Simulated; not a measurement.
Consider the formal exchange of groups at the Si–C bond: `[SiH3]C1=CS1` + `C[Si]1(O)[BH][AlH]1` → `C[Si]1([SiH3])[BH][AlH]1` + `OC1=CS1`.

Program: an electronic-structure code. Geometries: PBE0-D4/def2-TZVP. ΔE: electronic, gas phase. CCSD(T)/CBS is the MP2 limit (def2-TZVPP, def2-QZVPP) plus CCSD(T) − MP2 in def2-TZVPP, frozen cores. DFT in def2-TZVPP. HSE06 is defined as in plane-wave codes. Each species was taken in one conformer, which may not be the lowest. Close contacts that the SMILES don't draw, and that count in the energies: H···Al 1.90 Å in `C[Si]1([SiH3])[BH][AlH]1`.

| level | ΔE (kcal/mol) | difference from CCSD(T)/CBS |
| --- | --- | --- |
| PBE-D4 | 29.6 | -9.1 |
| revPBE-D4 | 30.3 | -8.4 |
| r2SCAN-D4 | 34.2 | -4.5 |
| B97M-V | 33.5 | -5.2 |
| r2SCAN0-D4 | 34.3 | -4.4 |
| HSE06-D4 | 30.6 | -8.1 |
| CAM-B3LYP-D4 | 39.0 | 0.3 |
| BLYP | 38.2 | -0.5 |
| HSE06 | 30.9 | -7.8 |
| BHLYP | 40.2 | 1.5 |
| RPA@PBE/def2-TZVPP | 37.7 | -1.0 |
| CCSD/def2-TZVPP | 39.0 | 0.3 |
| CCSD(T)/def2-TZVPP | 37.9 | -0.8 |
| HF/def2-QZVPP | 43.8 | 5.1 |
| SCS-MP2/def2-QZVPP | 42.3 | 3.6 |
| MP2/CBS(def2) | 41.6 | 2.9 |
| CCSD(T)/CBS | 38.7 | 0 |

Largest T1 diagnostic among the species: 0.016.

From BLYP to BHLYP (50 % exact exchange), in def2-TZVPP and without D4, ΔE moves by +2.0 kcal/mol. Leaving LDA and LC-ωPBE aside and taking each functional with its dispersion term where it has one, the values, not all of them listed here, spread over 10.1 kcal/mol, from PBE-D4 to B2PLYP. LDA lies −2.3 kcal/mol from PBE without D4.

CCSD(T)/CBS has its own doubt, a few kJ/mol and more with outer-core shells, so smaller differences from it don't rank the levels.

Wall times of runs on species here (6 to 13 atoms): revPBE-D4/def2-TZVPP single point (4 runs), 1.6 to 3.5 s each; CAM-B3LYP-D4/def2-TZVPP single point (4 runs), 2.5 to 5 s each; B97M-V/def2-TZVPP single point (4 runs), 6 to 11 s each; PBE0-D4/def2-TZVP vibrational analysis (4 runs), 61 s to 3.8 min each. They ran on 2 to 4 threads of Arm Neoverse V1 (where recorded). Some hosts were shared with other jobs. The program was a development build.
